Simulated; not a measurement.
Reactions of `CC(S)=C[SeH]`.

Computed with an electronic-structure code on PBE0-D4/def2-TZVP structures; ΔE is electronic, products minus reactants. CCSD(T)/CBS is the MP2 limit (def2-TZVPP, def2-QZVPP) plus CCSD(T) − MP2 in def2-TZVPP, frozen cores. This one scheme is used for every species, atoms too. Double bonds are as drawn, so ΔE can hold a change between cis and trans. Functionals use def2-TZVPP. Open shells (•) are unrestricted, without spin–orbit coupling. Spin–orbit coupling would lower the free atoms: a little for C, S; clearly for Se. Bonds to Se are less sure, by a few kJ/mol each and by 10 to 20 or more in all where they break to atoms, as the def2 sets lack core-valence functions. Scalar relativity is left out up to krypton. Each species was taken in one conformer, which may not be the lowest.

```csv
reaction,MP2/CBS(def2) (kcal/mol),CCSD/CBS(def2) (kcal/mol),B2PLYP (kcal/mol),CCSD(T)/CBS(def2) (kcal/mol)
`C/C(S)=C\[SeH]` + `N[SiH2]CO` → `N[SiH2]C[SeH]` + `C/C(S)=C/O`,-11.0,-11.3,-10.5,-10.9
`C/C(S)=C\[SeH]` + H₂O → `C/C(O)=C\[SeH]` + H₂S,8.2,4.5,3.1,5.4
`C/C(S)=C\[SeH]` + NH₃ → `C/C(S)=C/N` + H₂Se,2.2,0.2,-1.0,0.9
`C/C(S)=C\[SeH]` + H₂O → `C/C(S)=C/O` + H₂Se,9.3,5.9,4.2,6.7
`C/C(S)=C\[SeH]` → `C[Se]CC=S`,-2.1,-0.8,-1.9,-1.5
`C/C(S)=C\[SeH]` → 3 C• + 6 H• + S• + Se•,977.3,944.1,949.3,962.1
```

Largest T1 diagnostic: 0.013, for `C[Se]CC=S`.

Wall times of runs on species here (3 to 12 atoms): PBE0-D4/def2-TZVPP single point (11 runs), 0.2 to 4.8 s each; CCSD(T)/def2-TZVPP single point (11 runs), 0.3 s to 7.9 min each. They ran on 2 to 4 threads of various AMD EPYC and Arm Neoverse processors (where recorded). Some hosts were shared with other jobs. The program was a development build.
